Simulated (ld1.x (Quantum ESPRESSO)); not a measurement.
Hf: RRKJ pseudisation with LDA (PZ), scalar-relativistic reference atom.

Input for ld1.x (Quantum ESPRESSO) 7.5:

```
&input
   title='Hf', zed=72., rel=1, dft='PZ', iswitch=3,
   config='[Xe] 4f14 5d2 6s1 6p0',
   nld=3, rlderiv=2.85, eminld=-7.0, emaxld=5.0, deld=0.02
 /
 &inputp
   pseudotype=2, tm=.false., lloc=2,
   nlcc=.true., rcore=1.25,
   file_pseudopw='Hf.UPF', file_wfcaegen='ae.wfc', file_wfcncgen='nc.wfc', file_beta='beta', file_chi='chi'
 /
3
5S  1  0   2.00   0.00  1.30  1.30  0.0
5P  2  1   6.00   0.00  2.15  2.15  0.0
5D  3  2   2.00   0.00  2.60  2.60  0.0
 &test
   configts(1)='5s2 5p6 5d2 6s1 6p0'
 /
```

Command:

```bash
ld1.x < Hf.in > Hf.out
```

Resulting log (shortened: banner, matrices, multipoles, cross overlaps and the repeated all-electron block are left out):

```
[... start of the log left out ...]
     s(3S/3S) =  1.000000  <r> =   0.2088  <r2> =    0.0499  r(max) =   0.1917
     s(3P/3P) =  1.000000  <r> =   0.2087  <r2> =    0.0505  r(max) =   0.1893
     s(4S/4S) =  1.000000  <r> =   0.4685  <r2> =    0.2479  r(max) =   0.4375
     s(4P/4P) =  1.000000  <r> =   0.4979  <r2> =    0.2822  r(max) =   0.4599
     s(3D/3D) =  1.000000  <r> =   0.1890  <r2> =    0.0419  r(max) =   0.1550
     s(5S/5S) =  1.000000  <r> =   1.1344  <r2> =    1.4489  r(max) =   1.0109
     s(5P/5P) =  1.000000  <r> =   1.3420  <r2> =    2.0492  r(max) =   1.1599
     s(4D/4D) =  1.000000  <r> =   0.5354  <r2> =    0.3327  r(max) =   0.4716
     s(4F/4F) =  1.000000  <r> =   0.6770  <r2> =    0.5945  r(max) =   0.4542
     s(5D/5D) =  1.000000  <r> =   2.2685  <r2> =    6.1900  r(max) =   1.6667
     s(6S/6S) =  1.000000  <r> =   3.1732  <r2> =   11.3390  r(max) =   2.7479
     s(6P/6P) =  1.000000  <r> =   4.1387  <r2> =   19.3378  r(max) =   3.5727

     ------------------------ End of All-electron run ------------------------

     --------------------- Generating NC pseudopotential ---------------------

      Generating local pot.: lloc=2, matching radius rcloc =   2.6000

      Computing core charge for nlcc:

       r > 1.25 : true rho core
       r < 1.25 : rho core = a sin(br)/r    a=   6.02  b=   2.13

      Integrated core pseudo-charge :   5.78

      Wfc   5S  rcut= 1.314  Estimated cut-off energy=       74.69 Ry
     l=   0 Node at 0.39095371
      This function has    1 nodes for 0 < r <    1.314

 %%%%%%%%%%%%%%%%%%%%%%%%%%%%%%%%%%%%%%%%%%%%%%%%%%%%%%%%%%%%%%%%%%%%%%%%%%%%%%
     Error in routine compute_phi (1):
     phi has nodes before r_c
 %%%%%%%%%%%%%%%%%%%%%%%%%%%%%%%%%%%%%%%%%%%%%%%%%%%%%%%%%%%%%%%%%%%%%%%%%%%%%%

     stopping ...
```

The run stopped because the RRKJ expansion in Bessel functions gave a pseudo-wave with a node inside its radius.

The run took about 0.21 s on one core of a shared server CPU.
